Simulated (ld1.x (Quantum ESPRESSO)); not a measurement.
Pseudopotential generation for Te: PAW, PBE, fully relativistic.

The input file (ld1.x (Quantum ESPRESSO) 7.5):

```
&input
   title='Te', zed=52., rel=2, dft='PBE', iswitch=3,
   config='[Kr] 4d10 5s2 5p4', rel_dist='average',
   nld=5, rlderiv=1.40, eminld=-14.0, emaxld=5.0, deld=0.04
 /
 &inputp
   pseudotype=3, lpaw=.true., tm=.true., lloc=-2, rcloc=1.25,
   nlcc=.true., new_core_ps=.true., rcore=1.00,
   which_augfun='BESSEL', rmatch_augfun=0.90,
   file_pseudopw='Te.UPF', file_wfcaegen='ae.wfc', file_wfcncgen='nc.wfc', file_beta='beta', file_chi='chi', file_wfcusgen='us.wfc'
 /
6
4S  1  0   2.00   0.00  1.00  1.15  0.0
5S  2  0   2.00   0.00  1.00  1.15  0.0
4P  2  1   6.00   0.00  1.20  1.30  0.0
5P  3  1   4.00   0.00  1.20  1.30  0.0
4D  3  2  10.00   0.00  1.00  1.15  0.0
4D  3  2   0.00   1.20  1.00  1.15  0.0
 &test
   configts(1)='4s2 4p6 4d10 5s2 5p4'
 /
```

Command:

```bash
ld1.x < Te.in > Te.out
```

The program printed (shortened: banner, matrices, multipoles, cross overlaps and the repeated all-electron block are left out):

```
Program LD1 v.7.5
     --------------------------- All-electron run ----------------------------

     Te
     dirac relativistic calculation

     atomic number is 52.00
     dft =PBE   lsd =0 sic =0 latt =0  beta=0.20 tr2=1.0E-14
     Exchange-correlation= PBE
                           (   1   4   3   4   0   0   0)
     mesh =1245 r(mesh) =  99.36066 a.u. xmin = -7.00 dx = 0.01250
     1 Ry =  13.60569312 eV, c = 137.03599908

     n l j   nl                  e(Ry)          e(Ha)          e(eV)
     Spin orbit split results
     1 0 0.5 1S 1( 2.00)     -2323.0618     -1161.5309    -31606.8664
     2 0 0.5 2S 1( 2.00)      -356.1227      -178.0613     -4845.2962
     2 1 0.5 2P 1( 2.00)      -333.6469      -166.8234     -4539.4967
     2 1 1.5 2P 1( 4.00)      -313.4722      -156.7361     -4265.0063
     3 0 0.5 3S 1( 2.00)       -70.8722       -35.4361      -964.2652
     3 1 0.5 3P 1( 2.00)       -61.6341       -30.8171      -838.5752
     3 1 1.5 3P 1( 4.00)       -57.8740       -28.9370      -787.4155
     4 0 0.5 4S 1( 2.00)       -12.0709        -6.0355      -164.2330
     4 1 0.5 4P 1( 2.00)        -8.8968        -4.4484      -121.0473
     4 1 1.5 4P 1( 4.00)        -8.1831        -4.0916      -111.3370
     3 2 1.5 3D 1( 4.00)       -41.5855       -20.7928      -565.7998
     3 2 2.5 3D 1( 6.00)       -40.7993       -20.3996      -555.1027
     4 2 1.5 4D 1( 4.00)        -3.1226        -1.5613       -42.4857
     4 2 2.5 4D 1( 6.00)        -3.0148        -1.5074       -41.0190
     5 0 0.5 5S 1( 2.00)        -1.1092        -0.5546       -15.0918
     5 1 0.5 5P 1( 1.33)        -0.4777        -0.2389        -6.4996
     5 1 1.5 5P 1( 2.67)        -0.4195        -0.2097        -5.7074
     Averaged results
     1 0     1S 1( 2.00)     -2323.0618     -1161.5309    -31606.8664
     2 0     2S 1( 2.00)      -356.1227      -178.0613     -4845.2962
     2 1     2P 1( 6.00)      -320.1971      -160.0985     -4356.5031
     3 0     3S 1( 2.00)       -70.8722       -35.4361      -964.2652
     3 1     3P 1( 6.00)       -59.1274       -29.5637      -804.4688
     4 0     4S 1( 2.00)       -12.0709        -6.0355      -164.2330
     4 1     4P 1( 6.00)        -8.4210        -4.2105      -114.5737
     3 2     3D 1(10.00)       -41.1138       -20.5569      -559.3815
     4 2     4D 1(10.00)        -3.0580        -1.5290       -41.6057
     5 0     5S 1( 2.00)        -1.1092        -0.5546       -15.0918
     5 1     5P 1( 4.00)        -0.4389        -0.2194        -5.9715

     final scf error:  5.0E-15 reached in  25 iterations

     Etot =  -13593.613437 Ry,   -6796.806718 Ha, -184950.532854 eV

     Ekin =   14376.615553 Ry,    7188.307777 Ha,  195603.819362 eV
     Encl =  -33022.777644 Ry,  -16511.388822 Ha, -449297.778691 eV
     Eh   =    5404.670134 Ry,    2702.335067 Ha,   73534.283281 eV
     Exc  =    -352.121480 Ry,    -176.060740 Ha,   -4790.856806 eV

     normalization and overlap integrals

     s(1S/1S) =  1.000000  <r> =   0.0278  <r2> =    0.0010  r(max) =   0.0178
     s(2S/2S) =  1.000000  <r> =   0.1194  <r2> =    0.0169  r(max) =   0.1014
     s(2P/2P) =  1.000000  <r> =   0.1008  <r2> =    0.0125  r(max) =   0.0780
     s(2P/2P) =  1.000000  <r> =   0.1064  <r2> =    0.0138  r(max) =   0.0830
     s(3S/3S) =  1.000000  <r> =   0.3218  <r2> =    0.1185  r(max) =   0.2934
     s(3P/3P) =  1.000000  <r> =   0.3122  <r2> =    0.1133  r(max) =   0.2791
     s(3P/3P) =  1.000000  <r> =   0.3236  <r2> =    0.1215  r(max) =   0.2897
     s(4S/4S) =  1.000000  <r> =   0.7647  <r2> =    0.6611  r(max) =   0.7038
     s(4P/4P) =  1.000000  <r> =   0.8016  <r2> =    0.7331  r(max) =   0.7216
     s(4P/4P) =  1.000000  <r> =   0.8303  <r2> =    0.7863  r(max) =   0.7492
     s(3D/3D) =  1.000000  <r> =   0.2947  <r2> =    0.1030  r(max) =   0.2372
     s(3D/3D) =  1.000000  <r> =   0.2983  <r2> =    0.1054  r(max) =   0.2402
     s(4D/4D) =  1.000000  <r> =   0.9649  <r2> =    1.0949  r(max) =   0.8076
     s(4D/4D) =  1.000000  <r> =   0.9771  <r2> =    1.1233  r(max) =   0.8177
     s(5S/5S) =  1.000000  <r> =   2.0865  <r2> =    4.9474  r(max) =   1.7972
     s(5P/5P) =  1.000000  <r> =   2.5836  <r2> =    7.7419  r(max) =   2.1144
     s(5P/5P) =  1.000000  <r> =   2.7154  <r2> =    8.5667  r(max) =   2.1952

     ------------------------ End of All-electron run ------------------------

     --------------------- Generating PAW atomic setup --------------------

      Generating local potential from pseudized AE potential:
      Matching radius rcloc =   1.2500
      Enforcing V''(0)=0 (lloc=-2)

      Local pseudo, rcloc= 1.251 Estimated cut-off energy=    20.32 Ry

      Computing core charge for nlcc:

       r > 1.01 : true rho core
      Core charge pseudized with two Bessel functions
      Integrated core pseudo-charge :   0.46

     Fully relativistic calculation: |psi|^2

     Wfc 4S LC norm =  0.99935726 SC norm =  0.00064200 missing  0.00000074
     Speed at rcutus      1.313 a.u.,  v/c =  0.009585,  (v/c)^2 = -0.00009187

     Wfc 5S LC norm =  0.99990029 SC norm =  0.00009205 missing  0.00000766
     Speed at rcutus      1.072 a.u.,  v/c =  0.007822,  (v/c)^2 =  0.00006118

     Wfc 4P LC norm =  0.99941917 SC norm =  0.00058028 missing  0.00000054
     Speed at rcutus      0.894 a.u.,  v/c =  0.006522,  (v/c)^2 = -0.00004254

     Wfc 4P LC norm =  0.99945157 SC norm =  0.00054626 missing  0.00000217
     Speed at rcutus      0.858 a.u.,  v/c =  0.006263,  (v/c)^2 = -0.00003922

     Wfc 5P LC norm =  0.99993584 SC norm =  0.00006169 missing  0.00000247
     Speed at rcutus      0.893 a.u.,  v/c =  0.006514,  (v/c)^2 =  0.00004243

     Wfc 5P LC norm =  0.99994200 SC norm =  0.00004758 missing  0.00001042
     Speed at rcutus      0.764 a.u.,  v/c =  0.005577,  (v/c)^2 =  0.00003111

     Wfc 4D LC norm =  0.99959483 SC norm =  0.00040488 missing  0.00000029
     Speed at rcutus      1.877 a.u.,  v/c =  0.013699,  (v/c)^2 =  0.00018766

     Wfc 4D LC norm =  0.99960345 SC norm =  0.00038814 missing  0.00000841
     Speed at rcutus      1.916 a.u.,  v/c =  0.013980,  (v/c)^2 =  0.00019544
      Wfc-us  4S rcutus= 1.160  Estimated cut-off energy=    40.50 Ry
      Wfc-us  5S rcutus= 1.160  Estimated cut-off energy=    80.54 Ry
      Wfc-us  4P rcutus= 1.315  Estimated cut-off energy=    50.06 Ry
      Wfc-us  4P rcutus= 1.315  Estimated cut-off energy=    49.70 Ry
      Wfc-us  5P rcutus= 1.315  Estimated cut-off energy=    93.26 Ry
      Wfc-us  5P rcutus= 1.315  Estimated cut-off energy=    92.06 Ry
      Wfc-us  4D rcutus= 1.160  Estimated cut-off energy=    86.66 Ry
      Wfc-us  4D rcutus= 1.160  Estimated cut-off energy=    86.52 Ry
      Wfc-us  4D rcutus= 1.160  Estimated cut-off energy=   117.81 Ry
      Wfc-us  4D rcutus= 1.160  Estimated cut-off energy=   115.19 Ry

     Required augmentation: BESSEL   radius:    0.900000
     Suggested rho cutoff for augmentation: 121.57 Ry

     Estimated PAW energy = -837.090982 Ryd

     ------------------- End of pseudopotential generation -------------------

     Computing logarithmic derivative in   1.40850
     Computing logarithmic derivative in   1.40850
     Computing the partial wave expansion
     R is outside the sphere for l=    0 j= 0.50
     R is outside the sphere for l=    0 j= 0.50
     R is outside the sphere for l=    1 j= 0.50
     R is outside the sphere for l=    1 j= 0.50
     R is outside the sphere for l=    1 j= 1.50
     R is outside the sphere for l=    1 j= 1.50
     R is outside the sphere for l=    2 j= 1.50
     R is outside the sphere for l=    2 j= 1.50
     R is outside the sphere for l=    2 j= 2.50
     R is outside the sphere for l=    2 j= 2.50

     ---------------------- Testing the pseudopotential ----------------------

     Te
     dirac relativistic calculation

     atomic number is 52.00   valence charge is 24.00
     dft = SLA  PW   PBX  PBC   lsd =0 sic =0 latt =0  beta=0.20 tr2=1.0E-14
     mesh =1245 r(mesh) =  99.36066 xmin = -7.00 dx = 0.01250

     n l  j  nl             e AE (Ry)       e PS (Ry)    De AE-PS (Ry)
     1 0 0.5 4S   1( 2.00)      -12.07091      -12.07098        0.00008
     2 1 0.5 4P   1( 2.00)       -8.89681       -8.89682        0.00000
     2 1 1.5 4P   1( 4.00)       -8.18312       -8.18313        0.00001
     3 2 1.5 4D   1( 4.00)       -3.12264       -3.12265        0.00001
     3 2 2.5 4D   1( 6.00)       -3.01484       -3.01490        0.00005
     2 0 0.5 5S   1( 2.00)       -1.10923       -1.10923       -0.00000
     3 1 0.5 5P   1( 1.33)       -0.47771       -0.47770       -0.00002
     3 1 1.5 5P   1( 2.67)       -0.41949       -0.41949        0.00001

     eps = 1.5E-15  iter =  6

     Etot =  -13593.613437 Ry,   -6796.806718 Ha, -184950.532854 eV
     Etotps =  -837.091121 Ry,    -418.545561 Ha,  -11389.204914 eV

     Ekin =     697.923274 Ry,     348.961637 Ha,    9495.729887 eV
     Encl =   -1623.665065 Ry,    -811.832533 Ha,  -22091.088614 eV
     Ehrt =     440.772337 Ry,     220.386169 Ha,    5997.013160 eV
     Ecxc =    -352.121667 Ry,    -176.060834 Ha,   -4790.859347 eV
     (Ecc =      -0.537179 Ry,      -0.268589 Ha,      -7.308690 eV)

     ---------------------- End of pseudopotential test ----------------------
```

Generation and configuration tests took about 2.3 s on one core of a shared server CPU.
